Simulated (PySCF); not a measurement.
GeH3, charge +1. Atoms are numbered in the order given.

```xyz
4

Ge     0.0000     0.0000     0.0000
H      1.5243     0.0000     0.0000
H     -0.7622     1.3201     0.0000
H     -0.7622    -1.3201     0.0000
```
Charge +1, spin multiplicity 1.

Geometry optimised at B3LYP-D3(BJ)/def2-TZVPD.

Computed with PySCF with PBE0/def2-TZVPD.

ESP charges are fitted to the potential on shells at 1.4 to 2.0 van der Waals radii. Atomic charges (e):

```
atom  ESP fit  meta-Löwdin   IAO
----  -------  -----------  ----
Ge1      0.95         0.84  0.93
H2       0.02         0.05  0.02
H3       0.02         0.05  0.02
H4       0.02         0.05  0.02
```
